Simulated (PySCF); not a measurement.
Input for PySCF:
```python
from pyscf import gto, scf, cc

mol = gto.Mole()
mol.atom = '''
    S    -0.00638160    0.25789735   -0.45583475
    O    -0.01284941    1.45780980    0.37857550
    C     1.37076266   -0.79819518    0.18724665
    C    -1.35000243   -0.82772888    0.20862756
    H     1.27987622   -0.89677085    1.26308812
    H    -2.29810816   -0.35220996   -0.01997107
    H     1.32489255   -1.76477228   -0.30045787
    H     2.30461413   -0.30224775   -0.05614119
    H    -1.29083210   -1.79316578   -0.27990241
    H    -1.24010316   -0.92412504    1.28289118
'''
mol.basis = 'def2-svp'
mol.verbose = 4
mol.max_memory = 1800
mol.build()

mf = scf.RHF(mol)
mf.kernel()

mycc = cc.CCSD(mf, frozen=8)
mycc.kernel()
print('E(CCSD) = %.10f' % mycc.e_tot)
```

Problem. What is the computed SCF-reference HOMO-LUMO gap (CCSD/def2-SVP (PySCF))?

Solution. 14.29 eV

Problem. What SCF-reference Mulliken (on the basis functions themselves) charges in atom order does CCSD/def2-SVP give?

Solution. S1 0.54, O2 -0.73, C3 -0.13, C4 -0.13, H5 0.08, H6 0.09, H7 0.06, H8 0.09, H9 0.06, H10 0.08

Problem. Give the SCF-reference HOMO energy at the level CCSD/def2-SVP.

Solution. -9.84 eV

Problem. Predict the MP2 correlation energy from CCSD/def2-SVP.

Solution. -0.6147 Eh

Problem. Roughly what does it cost on one core?

Solution. about 13 core-seconds (a rough figure).
